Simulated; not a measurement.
A geometry optimisation was started from the structure below. C2H4F2Si2 (intended: SMILES F[SiH2]C1=C[Si@@H]1F), every atom displaced at random, sigma 0.20 A.

```xyz
10

F      2.0393     1.2055    -1.2121
Si     1.8593    -0.0795    -0.1687
C     -0.0672     0.3918     0.4640
C     -1.2109     1.1206     0.5900
Si    -1.6951    -0.4165    -0.0158
F     -1.6523    -1.4510     1.0237
H      1.7698    -1.7268    -0.9790
H      2.4874    -0.2924     1.0622
H     -1.4184     1.9511     0.8366
H     -2.1119    -0.7027    -1.6009
```
Charge 0, spin multiplicity 1.

**Question.** Does this structure survive relaxation with PBE/def2-TZVP, restricted, and what comes out?

**Answer.** After 17 energy evaluations the energy has fallen by 103.3 kcal/mol and the intended bonds are there. Against the start: Newly counted as bonds: Si2–H7 (1.84 → 1.49 Å). The end point (C1): minimum.

Final geometry:
```xyz
10

F      2.4591     1.4311    -0.1460
Si     1.7601    -0.0305    -0.1906
C     -0.0723     0.0927    -0.0230
C     -1.0452     1.0367     0.1284
Si    -1.7460    -0.6057     0.1190
F     -2.2418    -1.3363     1.4689
H      2.0942    -0.6563    -1.5032
H      2.3062    -0.8390     0.9373
H     -1.0119     2.1254     0.2052
H     -2.5024    -1.2180    -0.9962
```

Another start of this set ends 4.62 kcal/mol lower at this level (F[SiH2]C#C[SiH2]F; C2). Bonds are judged by distance (1.2 times the sum of covalent radii, 1.32 for bridging hydrogen, 1.5 where pieces are held stiffly; atoms across a flat four-ring of two O, N, S or halogen bridges, and doubly bridged s-block atoms, are not joined).
